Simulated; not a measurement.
Reactions of `N#[C][InH2]`.

Gas-phase electronic energies from the program, PBE0-D4/def2-TZVP geometries. CBS: MP2 limit from def2 TZ/QZ plus the TZ coupled-cluster correction, frozen cores. This one scheme is used for every species. DFT in def2-TZVPP. B3LYP here is the variant with VWN-RPA as its local correlation; programs differ in this. Elements past krypton have def2 core potentials. For Ge, In, Se, Sn outer-core shells are correlated without core-valence functions, which leaves a few kJ/mol of doubt a bond. Scalar relativity is left out up to krypton. Each species was taken in one conformer, which may not be the lowest.

```
                                                        reaction  CCSD(T)/CBS(def2) (kJ/mol)
    `N#[C][InH2]` + `C[NH][GeH3]` → `C[N]([GeH3])[InH2]` + `C#N`                          10
               `N#[C][InH2]` + `N=C=O` → `O=C=[N][InH2]` + `C#N`                         -34
                    `N#[C][InH2]` + CH₃OH → `C[O][InH2]` + `C#N`                           ?
                      `N#[C][InH2]` + H₂O → `[OH][InH2]` + `C#N`                           9
       `N#[C][InH2]` + `C[SiH](N)N` → `C[SiH](N)NC#N` + `[InH3]`                          88
`N#[C][InH2]` + `[F][SnH2][F]` → `N#[C][SnH]([F])[F]` + `[InH3]`                           ?
                `N#[C][InH2]` + `C[SeH]` → `C[Se][InH2]` + `C#N`                         -69
```

Question: Fill in the missing values. (Best estimate.)

Answer: The calculation gave: `N#[C][InH2]` + CH₃OH → `C[O][InH2]` + `C#N`: +10.3 kJ/mol; `N#[C][InH2]` + `[F][SnH2][F]` → `N#[C][SnH]([F])[F]` + `[InH3]`: +47.7 kJ/mol.

Largest T1 diagnostic: 0.018, for `N=C=O`.

Wall times of runs on species here (3 to 13 atoms): PBE0-D4/def2-TZVPP single point (17 runs), 0.2 to 14 s each on 2 to 4 threads, plus one NVIDIA H100 GPU for one of the runs; PBE0-D4/def2-TZVP vibrational analysis (16 runs), 0.8 s to 7.5 min each on 2 to 4 threads, plus one NVIDIA H100 GPU for one of the runs. They ran on various AMD EPYC, Arm Neoverse and Intel Xeon processors (where recorded). Some hosts and some GPUs were shared with other jobs. The program was a development build.
